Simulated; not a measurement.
Lv I, configuration [Rn] 5f14 6d10 7s2 7p4 (a chosen configuration; the ground configuration is not known).

Calculated with a radial shooting solver on a logarithmic mesh with Libxc functionals: scalar-relativistic Kohn-Sham, PBE, spin-unpolarised, spherical densities, finite nucleus; Fermi nuclear charge, rms radius 6.12 fm (estimated from 0.836 A^(1/3) + 0.57 fm).

Energy parts (hartree):
total: -51645.1738
kinetic: 70715.0522
electron-nucleus: -139736.6443
Hartree: 18107.3437
exchange-correlation: -730.9253

Orbitals (lengths in bohr, moments of r in powers of bohr; <r^-3> diverges for s and p1/2; r(max) is where P^2 peaks):
| orbital | occ. | eigenvalue (hartree) | r(max) | <r^-3> | <1/r> | <r^2> |
|---|---|---|---|---|---|---|
| 1s | 2 | -7790.747 | 0.004747 | - | 206.4 | 0.0001233 |
| 2s | 2 | -1615.630 | 0.03187 | - | 48.67 | 0.001784 |
| 2p | 6 | -1180.229 | 0.03033 | 138300 | 32.97 | 0.001944 |
| 3s | 2 | -437.1306 | 0.09304 | - | 17.13 | 0.01171 |
| 3p | 6 | -321.5908 | 0.1030 | 36990 | 12.93 | 0.01456 |
| 3d | 10 | -256.7183 | 0.08572 | 3062 | 11.54 | 0.01255 |
| 4s | 2 | -127.4418 | 0.2066 | - | 7.454 | 0.05225 |
| 4p | 6 | -90.12675 | 0.2347 | 10910 | 5.903 | 0.06798 |
| 4d | 10 | -65.49091 | 0.2379 | 856.1 | 5.256 | 0.07352 |
| 4f | 14 | -43.32532 | 0.1998 | 200.9 | 4.881 | 0.06583 |
| 5s | 2 | -34.50024 | 0.4100 | - | 3.544 | 0.1988 |
| 5p | 6 | -21.96650 | 0.4750 | 3205 | 2.843 | 0.2723 |
| 5d | 10 | -12.86282 | 0.5212 | 225.1 | 2.435 | 0.3458 |
| 6s | 2 | -7.01846 | 0.7997 | - | 1.650 | 0.7872 |
| 5f | 14 | -4.62561 | 0.5658 | 40.60 | 2.020 | 0.4729 |
| 6p | 6 | -3.46900 | 0.9736 | 707.7 | 1.263 | 1.231 |
| 6d | 10 | -0.97048 | 1.214 | 33.43 | 0.9223 | 2.247 |
| 7s | 2 | -0.78937 | 1.737 | - | 0.6603 | 4.290 |
| 7p | 4 | -0.19112 | 2.498 | 64.82 | 0.4138 | 10.65 |

The highest occupied level is 7p at -5.201 eV. The density falls to 0.001 e/bohr^3 at r = 4.91 bohr.

The run behind this took 0.22 s on one thread (processor not recorded).
